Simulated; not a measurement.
Mulliken charges of C2H6GeS (`S=C[CH2][GeH3]`) from B3LYP/def2-TZVPP (PBE0-D4/def2-TZVP geometry).

```
atom   x (Å)   y (Å)   z (Å)  charge (e)
  S1  -1.633   0.144  -2.175      -0.211
  C2  -0.765   0.815  -0.989      -0.069
  C3   0.545   0.362  -0.510      -0.197
 Ge4   0.269  -0.786   1.091       0.119
  H5  -1.182   1.666  -0.444       0.130
  H6   1.064  -0.248  -1.250       0.107
  H7   1.172   1.195  -0.181       0.115
  H8  -0.486  -2.047   0.656       0.012
  H9  -0.549  -0.009   2.134      -0.003
 H10   1.647  -1.143   1.671      -0.003
```

Q: By hand: the dipole of these point charges (1 e Å = 4.8032 D).

A: Σ q r = (0.408, 0.055, 0.542) e Å, of length 0.681 e Å = 3.27 D.

Q: How does the dipole of the full density compare? (Estimate.)

A: Computed: (0.387, 0.117, 0.397) e Å, 2.72 D; the point charges give 1.20 times that, at 10° from its direction.

Point charges leave out the atoms' own dipoles, such as those of lone pairs, and Mulliken's split depends on the basis, so the two needn't agree.

B3LYP here is the variant with VWN-RPA as its local correlation; programs differ in this.

Wall-clock times of runs on this molecule (10 atoms): PBE0-D4/def2-TZVPP single point, 5.5 s; PBE0-D4/def2-TZVP relaxation, 41 s; PBE0-D4/def2-TZVP vibrational analysis, 2 min. They ran on 4 threads of Arm Neoverse N1 (where recorded). Some hosts were shared with other jobs. The program was a development build.
